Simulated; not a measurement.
Species: Sc III. Configuration: [Ar] 3d1 (the NIST ground configuration). Calculated with a radial shooting solver on a logarithmic mesh with Libxc functionals: scalar-relativistic Kohn-Sham, B86b exchange with PBE correlation, spin-polarised, spherical densities, point nucleus; open shells are filled with parallel spins first.

Normalised radial functions P(r) = r R(r), r in bohr:

r           3s up  3s down
0.006867   0.1223   0.1224
0.008942   0.1517   0.1517
0.01164    0.1853   0.1854
0.01516    0.2220   0.2221
0.01974    0.2589   0.2591
0.02571    0.2908   0.2910
0.03347    0.3093   0.3095
0.04394    0.3019   0.3021
0.05721    0.2542   0.2543
0.0745     0.1529   0.1529
0.097     -0.0073  -0.0073
0.1263    -0.2125  -0.2127
0.1645    -0.4187  -0.4189
0.2142    -0.5487  -0.5489
0.2789    -0.5115  -0.5115
0.3631    -0.2495  -0.2490
0.4728     0.2031   0.2042
0.6157     0.6970   0.6981
0.8017     1.0254   1.0262
1.044      1.0436   1.0438
1.359      0.7890   0.7882
1.77       0.4439   0.4431
2.305      0.1798   0.1798
3.001      0.0491   0.0492
3.908      0.0082   0.0082
5.089      0.0007   0.0007
6.626      0.0000   0.0000
8.628      0.0000   0.0000

3s up: eigenvalue -70.846 eV, 2 radial nodes at r = 0.0960, 0.424 bohr, <r> = 1.07 bohr, 90 % of the charge inside 1.61 bohr. 3s down: eigenvalue -69.941 eV, 2 radial nodes at r = 0.0960, 0.424 bohr, <r> = 1.07 bohr, 90 % of the charge inside 1.61 bohr.

Time and hardware: the run behind this took 0.15 s of wall time on one thread (processor not recorded).
